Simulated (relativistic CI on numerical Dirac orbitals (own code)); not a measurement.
Calculated levels, Fr46+

Calculated at this level of theory: Dirac-Coulomb-Breit CI, KLI orbitals optimised for each configuration, a model potential for QED, unscaled Slater integrals (own radial code, finite nucleus).

Configurations in the expansion (outside the closed core [Ar] 3d10): 4s2.4p6.4d5, 4s2.4p6.4d4.4f, 4s2.4p5.4d6, 4s2.4p5.4d5.4f, 4s.4p6.4d6, 4s.4p6.4d5.4f, 4s2.4p6.4d4.5s, 4s2.4p6.4d3.4f.5s, 4s2.4p6.4d4.5p, 4s2.4p6.4d4.5d, 4s2.4p5.4d5.5s, 4p6.4d6.4f, 4s2.4p6.4d4.5f, 4s2.4p6.4d3.5s.5p, 4s.4p6.4d4.4f.5s, 4s2.4p6.4d4.5g, 4s2.4p6.4d4.6s, 4p6.4d7, 4p5.4d8, 4p5.4d7.4f, 4s2.4p6.4d3.5s2, 4s2.4p6.4d2.4f.5s2, 4s2.4p5.4d3.4f.5s2, 4s.4p6.4d3.4f.5s2. Double excitations out of closed p, d and f shells are left out; levels of such configurations are missing from the list, as are those of other unlisted configurations, and high levels can miss mixing partners. These lack a partner that the ground configuration has and come out too high: 4s2.4p5.4d5.5s.

The lowest level is 4s2.4p6.4d5 2D_5/2, with 25 % of that term; Hund's rules for 4s2.4p6.4d5 give 6S with J = 5/2, of which the calculation keeps J, while another term leads.

```
No.  Configuration  Term     J  E (cm⁻¹)   %  Landé g  Lifetime (s)
  1    4s2.4p6.4d5    2D   5/2         0  25    1.269              
  2    4s2.4p6.4d5    6S   5/2    284444  34    1.334      1.35e-06
  3    4s2.4p6.4d5    4G   7/2    333376  32    1.167      2.84e-06
  4    4s2.4p6.4d5    2H  11/2    340393  44    1.099              
  5    4s2.4p6.4d5    4D   3/2    341907  39    1.147      1.29e-06
  6    4s2.4p6.4d5    2G   9/2    362118  33    1.133      1.89e-03
  7    4s2.4p6.4d5    2D   5/2    379436  35    1.129      5.97e-05
  8    4s2.4p6.4d5    4P   1/2    395546  38    1.757      2.44e-04
  9    4s2.4p6.4d5    2F   7/2    395695  40    1.068      5.34e-05
 10    4s2.4p6.4d5    2D   3/2    475776  63    0.795      1.24e-05
 11    4s2.4p6.4d5    6S   5/2    615131  36    1.322      6.52e-07
 12    4s2.4p6.4d5    4D   7/2    651093  52    1.212      1.16e-06
 13    4s2.4p6.4d5    4G  11/2    653942  50    1.093      1.73e-06
 14    4s2.4p6.4d5    4G   9/2    662443  63    1.144      1.73e-06
 15    4s2.4p6.4d5    2I  13/2    677295  99    1.070      8.65e-06
 16    4s2.4p6.4d5    4D   1/2    681295  78    0.448      9.23e-07
 17    4s2.4p6.4d5    2F   5/2    693327  42    1.019      1.21e-06
 18    4s2.4p6.4d5    4P   3/2    693865  53    1.168      6.63e-07
 19    4s2.4p6.4d5    2H   9/2    720299  52    1.105      1.02e-06
 20    4s2.4p6.4d5    2G   7/2    726416  61    0.986      3.39e-06
 21    4s2.4p6.4d5    2D   3/2    736008  83    0.862      2.49e-06
 22    4s2.4p6.4d5    4F   5/2    737444  65    1.053      9.67e-07
 23    4s2.4p6.4d5    4P   1/2    765784  47    1.761      1.31e-06
 24    4s2.4p6.4d5    2G   7/2    767352  48    1.033      1.86e-06
 25    4s2.4p6.4d5    2G   9/2    800810  79    1.104      3.43e-06
 26    4s2.4p6.4d5    2P   3/2    862319  74    1.184      3.32e-06
 27    4s2.4p6.4d5    2D   5/2    882744  80    1.184      1.85e-06
 28    4s2.4p6.4d5    4P   5/2    993625  34    1.245      4.21e-07
 29    4s2.4p6.4d5    2F   7/2   1032147  28    1.186      6.13e-07
 30    4s2.4p6.4d5    2H  11/2   1039978  54    1.075      7.79e-07
```

Energies count from the lowest computed level; lifetimes are radiative, by E1, M1, E2, M2, E3 decay to levels of this space only; some are left blank where a channel outside the calculation adds to the decay or the decay crosses a small, uncertain gap.

The mean weight of the leading LS term, summed over parents, in these 30 levels is 52 %, and that of the leading jj configuration (from the same eigenvectors) 97 %, so jj coupling describes them better and the LS labels are nominal.

At this charge energies of transitions that change n are usually good to better than 1 %, and those within a shell (Δn = 0) to a few per cent.

LS names give the leading component of a level, which can be under half, so a name can repeat, a term be missing and a line seem to break the LS rules.

The run behind this took 23 s (wall time) on one thread of Intel Xeon Platinum 8259CL (Skylake/Cascade Lake). The host was shared with other jobs.
